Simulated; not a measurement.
`C=NB(F)F` + HBr → `C=NB(F)Br` + H–F at 298.15 K and 1 bar (ligand exchange at a B–F bond).

Isolated molecules relaxed with PBE0-D4/def2-TZVP; ΔE leaves out vibrations. CBS: MP2 limit from def2 TZ/QZ plus the TZ coupled-cluster correction, frozen cores. This one scheme is used for every species. For Br outer-core shells are correlated without core-valence functions, which leaves a few kJ/mol of doubt a bond. Scalar relativity is left out up to krypton. Each species was taken in one conformer, which may not be the lowest.

```
    species  CCSD(T)/CBS energy (Eh)  H − E (kJ/mol)  S (J/(mol·K))
 `C=NB(F)F`               -318.45710           123.0          304.8
        HBr              -2573.91920            24.6          198.6
`C=NB(F)Br`              -2791.95772           118.6          330.6
        H–F               -100.39570            33.5          173.6
```

H − E and S are ideal-gas, rigid-rotor, harmonic terms from PBE0-D4/def2-TZVP, for one conformer and one mirror image of each species. 1 Eh = 2625.50 kJ/mol, R = 8.31446 J/(mol·K).

Task: By hand: ΔE, ΔH, ΔS and ΔG.

Result: ΔE = (-2791.95772) + (-100.39570) − (-318.45710) − (-2573.91920) = 0.02288 Eh = 60.1 kJ/mol. Δ(H − E) = 118.6 + 33.5 − 123.0 − 24.6 = 4.5, so ΔH = 64.6 kJ/mol. ΔS = 330.6 + 173.6 − 304.8 − 198.6 = 0.8 J/(mol·K). ΔG = 64.6 − 298.15 × (0.8)/1000 = 64.4 kJ/mol.

Task: By hand: the equilibrium constant, and the temperature at which ΔG would vanish if ΔH and ΔS stayed fixed.

Result: log₁₀ K = −ΔG/(RT ln 10) = -11.3. ΔG = 0 at ΔH/ΔS = 80750 K, far beyond where these terms or the molecules hold.

The number of gas molecules stays the same, so ΔS is small and ΔH decides. A doubt of 5 kJ/mol in ΔE shifts log₁₀ K by 0.9 here. Other conformers and mirror images would add mixing entropy, several J/(mol·K) or more a flexible species. These are equilibria of isolated gas molecules and say nothing of rates. Largest T1 diagnostic: 0.013 (customary marks: 0.02 for closed shells, 0.045 for open ones).

Wall-clock times of runs on species here (2 to 7 atoms): PBE0-D4/def2-TZVP relaxation (4 runs), 0.76 to 61 s each; PBE0-D4/def2-TZVP vibrational analysis (4 runs), 1.2 to 92 s each. They ran on 2 to 4 threads of various AMD EPYC and Arm Neoverse processors (where recorded). Some hosts were shared, so the times are rough. The program was a development build.
